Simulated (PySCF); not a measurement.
Spectra and structures to be paired. Theory: PySCF, TDDFT CAM-B3LYP/def2-SVPD, vertical, gas phase, core orbitals frozen in the response. Geometries: GFN2-xTB; one conformer of each isolated species. Triplets are in the Tamm–Dancoff approximation.

A. `CS/C([SiH3])=C/[SiH2]P`
B. `O(C[SiH2][SiH2]C=O)C`
C. `C[Si]1(C)CO[SiH2]O1`
D. `C(/F)=C(\CC)C#N`

Lowest singlet levels (six at most, fewer where fewer were computed) with oscillator strengths:

1. 7.31 eV (f 0.001); 7.38 eV (f 0.018); 7.38 eV (f 0.005); 7.45 eV (f 0.059); 7.75 eV (f 0.050); 7.98 eV (f 0.001); T1 6.92 eV
2. 4.95 eV (f 0.303); 5.57 eV (f 0.001); 5.81 eV (f 0.005); 5.91 eV (f 0.006); 6.02 eV (f 0.000); 6.10 eV (f 0.030); T1 3.39 eV
3. 6.31 eV (f 0.324); 6.74 eV (f 0.000); 6.99 eV (f 0.001); 7.51 eV (f 0.011); 7.96 eV (f 0.057); 8.06 eV (f 0.023); T1 3.71 eV
4. 3.46 eV (f 0.002); 5.93 eV (f 0.037); 6.38 eV (f 0.032); 6.59 eV (f 0.009); 6.73 eV (f 0.089); 6.83 eV (f 0.005); T1 2.82 eV

Task: Which spectrum belongs to which structure?

Result: 1 = C, 2 = A, 3 = D, 4 = B.
- A: S1 at 4.95 eV, HOMO→LUMO (96%); Löwdin shares by element: HOMO sulfur 45%, carbon 41%; LUMO carbon 48% or more, silicon 13% or more, sulfur 10% (atoms not listed hold the other 30%); HOMO -7.61 and LUMO 0.07 eV.
- B: S1 at 3.46 eV, HOMO→LUMO (91%); Löwdin shares by element: HOMO oxygen 49% or more, carbon 21% or more, silicon 13% or more, hydrogen 9% or more; LUMO carbon 37% or more, oxygen 27% or more, silicon 13% or more, hydrogen 6% or more (atoms not listed hold the other 18%); HOMO -8.19 and LUMO -0.04 eV.
- C: S1 at 7.31 eV, HOMO-1→LUMO+1 (68%), HOMO-1→LUMO+2 (14%); Löwdin shares by element: HOMO carbon 35% or more, oxygen 26% or more, silicon 16% or more (atoms not listed hold the other 23%); LUMO silicon 28%, carbon 20% or more (atoms not listed hold the other 52%); HOMO -9.26 and LUMO 0.97 eV; point group Cs.
- D: S1 at 6.31 eV, HOMO→LUMO (92%); Löwdin shares by element: HOMO carbon 51% or more, nitrogen 15%, fluorine 12% (atoms not listed hold the other 22%); LUMO carbon 65% or more, nitrogen 16% (atoms not listed hold the other 19%); HOMO -9.31 and LUMO -0.31 eV.

Time and hardware: 4 timed runs behind this (TDDFT CAM-B3LYP/def2-SVPD; inputs of 13 to 18 atoms) took 44 s to 2.9 min of wall time each, on one thread of various Arm Neoverse and Intel Xeon processors. The hosts were shared, so the times are rough.
